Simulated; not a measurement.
Se13+, configuration [Ne] 3s2 3p5 3d3 4f1 (not the ground configuration). Calculated with a radial shooting solver on a logarithmic mesh with Libxc functionals: non-relativistic Kohn-Sham, r2SCAN, spin-polarised, spherical densities, point nucleus; open shells are filled with parallel spins first; meta-GGA in the generalised Kohn-Sham scheme.

Normalised radial functions P(r) = r R(r), r in bohr:

```
   r/bohr * 3s up (the largest magnitude, 1.55, reaches the edge; | marks zero)
 0.005793                             |   *
 0.007423                             |    *
 0.009589                             |     *
  0.01229                             |      *
  0.01575                             |       *
  0.02018                             |        *
  0.02586                             |        *
  0.03314                             |       *
  0.04246                             |    *
  0.05485                             |*
  0.07029                         *   |
  0.09007                   *         |
   0.1154               *             |
   0.1479              *              |
   0.1895                   *         |
   0.2429                             *
   0.3138                             |             *
   0.4021                             |                        *
   0.5152                             |                          *
   0.6603                             |                    *
   0.8461                             |           *
    1.084                             |   *
    1.389                             |*
    1.795                             *
      2.3                             *
    2.947                             *
    3.777                             *
```

3s up: eigenvalue -578.47 eV, 2 radial nodes at r = 0.0586, 0.242 bohr, <r> = 0.531 bohr, 90 % of the charge inside 0.776 bohr.

Timing: the calculation behind this took 0.14 s (wall time) on one thread (processor not recorded).
